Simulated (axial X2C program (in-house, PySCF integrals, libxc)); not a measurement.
# What spin–orbit coupling does to GeAt

All values were computed with an axial X2C code built on PySCF integrals. Spin-free means the one-electron spin-free X2C Hamiltonian; two-component (2c) means X2C with spin–orbit coupling and atomic mean-field two-electron Coulomb and Gaunt terms, so the difference of the two also holds small scalar two-electron terms. Basis: At dyall-cv3z [12s14p10d5f1g], Ge dyall-cv3z [9s9p7d4f1g] (cores contracted in-house); Gaussian nuclei, density fitting, unrestricted open shells. Masses: At 209.987 u, Ge 73.921 u.

Spin-free state: M_S = 1/2, Λ = 1 (beyond evenly filled blocks: π+α); fragments At + Ge.

| level | Re (Å) | ωe (cm⁻¹) | De (eV) | μ (D) |
| --- | --- | --- | --- | --- |
| PBE0 | 2.610 | 215.6 | 2.890 | 1.04 |
| BP86 | 2.636 | 206.5 | 3.080 | 0.88 |

Dipoles are positive if Ge is the positive end.

Problem. Within this multiplet, which Ω should lie lowest by the rule for regular and inverted multiplets?

Solution. The open π shell holds one electron, so the multiplet is regular: Ω = Λ − 1/2 = 1/2. The PBE0 2c search agrees.

Two-component determinant lowest at the distance of the search:

Ω = 1/2 (⟨Sz⟩ = -0.49, ⟨Lz⟩ = 0.99 at PBE0); fragments At + Ge.

```tsv
level	Re (Å)	ωe (cm⁻¹)	μ (D)
PBE0	2.627	208.3	0.44
BP86	2.658	196.9	0.29
```

Problem. From the two tables, how do the constants change at the PBE0 level (2c against spin-free)?

Solution. At the PBE0 level Re increases by 0.017 Å and ωe falls by 7.3 cm⁻¹.

One determinant describes the state; a PBE0 search over occupations chose it and may have missed a lower one. Dissociation energies refer to the lowest single-determinant-based atoms at the same level and basis. De is not given where an atomic determinant may have missed its ground term or J level, or where the truncated virtual space spoils (T). Density functionals use the spin component along the axis (collinear). The functionals have no current-density term, which raises determinants with orbital currents, atoms included.

Time and hardware: 4 timed runs behind this (inputs of 2 atoms) took 6.9 to 28 s of wall time each, on one thread of Arm Neoverse V1. The hosts were shared with other jobs, which can slow a run.
